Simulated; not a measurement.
`[CH3][AlH][NH]C[SiH3]` + `[SiH3]S` → `[CH3][AlH][SiH2]S` + `NC[SiH3]`  (formal exchange of groups at the Al–N bond)

Gas-phase electronic energies from the program, PBE0-D4/def2-TZVP geometries. CBS: MP2 limit from def2 TZ/QZ plus the TZ coupled-cluster correction, frozen cores. Functionals use def2-TZVPP. B3LYP here is the variant with VWN-RPA as its local correlation; programs differ in this. Each species was taken in one conformer, which may not be the lowest.

```
             level  ΔE (kJ/mol)  difference from CCSD(T)/CBS
            PBE-D4         81.3                        -14.0
         r2SCAN-D4         94.8                         -0.5
           PBE0-D4         82.0                        -13.3
          B3LYP-D4         98.1                          2.8
           ωB97X-V         93.0                         -2.3
           ωB97M-V         99.9                          4.6
            B2PLYP        100.6                          5.3
               PBE         79.9                        -15.4
            r2SCAN         94.3                         -1.0
              PBE0         80.8                        -14.5
             B3LYP         95.9                          0.6
     HF/def2-TZVPP         98.6                          3.3
    MP2/def2-TZVPP        105.5                         10.2
SCS-MP2/def2-TZVPP        105.4                         10.1
   CCSD/def2-TZVPP         96.8                          1.5
CCSD(T)/def2-TZVPP         97.0                          1.7
     HF/def2-QZVPP         99.8                          4.5
    MP2/def2-QZVPP        104.9                          9.6
SCS-MP2/def2-QZVPP        104.7                          9.4
      HF/CBS(def2)         99.9                          4.6
     MP2/CBS(def2)        103.8                          8.5
    CCSD/CBS(def2)         95.1                         -0.2
       CCSD(T)/CBS         95.3                            0
```

Largest T1 diagnostic among the species: 0.012.

CCSD(T)/CBS has its own doubt, a few kJ/mol and more with outer-core shells, so smaller differences from it don't rank the levels.

Wall times of runs on species here (6 to 15 atoms): PBE-D4/def2-TZVPP single point (4 runs), 1.5 to 2.5 s each; B3LYP-D4/def2-TZVPP single point (4 runs), 2.4 to 4.8 s each; B97M-V/def2-TZVPP single point (3 runs), 4.8 to 7.5 s each; wB97M-V/def2-TZVPP single point (4 runs), 6.5 to 12 s each; PBE0-D4/def2-TZVP relaxation (4 runs), 7.5 to 85 s each; PBE0-D4/def2-TZVP vibrational analysis (3 runs), 28 s to 2.4 min each. They ran on 2 to 4 threads of various Arm Neoverse and Intel Xeon processors (where recorded). Some hosts were shared, so the times are rough. The program was a development build.
